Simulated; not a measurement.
Values are calculated unless marked as measured or tabulated.
Q: The curium ion Cm+, [Rn] 5f7 7s2. Level of theory: non-relativistic Kohn-Sham, LDA (Slater exchange, Perdew-Wang correlation), spin-polarised, spherical densities, point nucleus (a radial shooting solver on a logarithmic mesh with Libxc functionals). Every spin shell is full or empty, so the densities are truly spherical. Functionals are evaluated on that one density, not self-consistently. Rank these exchange functionals by their error against the exact value of the orbitals, and give that value: LDA, PBEsol, RPBE, PW86, WC, EV93, APBE, TPSS, SCAN, r2SCAN, MVS.

A: Exact: -462.086 hartree. From best to worst, with 100 (|E| - |E exact|)/|E exact| (equal figures are ties): SCAN +0.01, MVS +0.03, APBE +0.22, RPBE -0.23, r2SCAN -0.23, PW86 -0.44, TPSS -0.47, EV93 -0.55, WC -0.57, PBEsol -1.66, LDA -3.50.

The run behind this took 0.37 s of wall time on one thread (processor not recorded).
